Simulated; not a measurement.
All-electron atom: the lawrencium ion Lr31+ in [Xe] 4f14 5d4 (the NIST ground configuration). All-electron calculation, Dirac Kohn-Sham, BLYP, spin-unpolarised, spherical densities, finite nucleus; open shells fill j = l - 1/2 first; Fermi nuclear charge, rms radius 5.95 fm (estimated from 0.836 A^(1/3) + 0.57 fm). Program: a radial shooting solver on a logarithmic mesh with Libxc functionals.

Spin-orbit splittings of the eigenvalues, e(l+1/2) - e(l-1/2), with zeta = 2 splitting/(2l+1) and mean radii in bohr:

| shell | occ. | splitting (eV) | zeta (eV) | <r> j=l-1/2 | <r> j=l+1/2 |
|---|---|---|---|---|---|
| 2p | 6 | 6832 | 4554 | 0.03732 | 0.04917 |
| 3p | 6 | 1623 | 1082 | 0.1148 | 0.1359 |
| 3d | 10 | 304.5 | 121.8 | 0.1164 | 0.1223 |
| 4p | 6 | 452.7 | 301.8 | 0.2605 | 0.2993 |
| 4d | 10 | 79.63 | 31.85 | 0.2914 | 0.3022 |
| 4f | 14 | 22.92 | 6.549 | 0.2816 | 0.2866 |
| 5p | 6 | 139.9 | 93.29 | 0.5206 | 0.5822 |
| 5d | 4 | 24.11 | 9.645 | 0.6029 | 0.6190 |
| 6p | 0 | 57.82 | 38.55 | 0.9005 | 0.9842 |

Run time: the calculation behind this took 0.15 s (wall time) on one thread (processor not recorded).
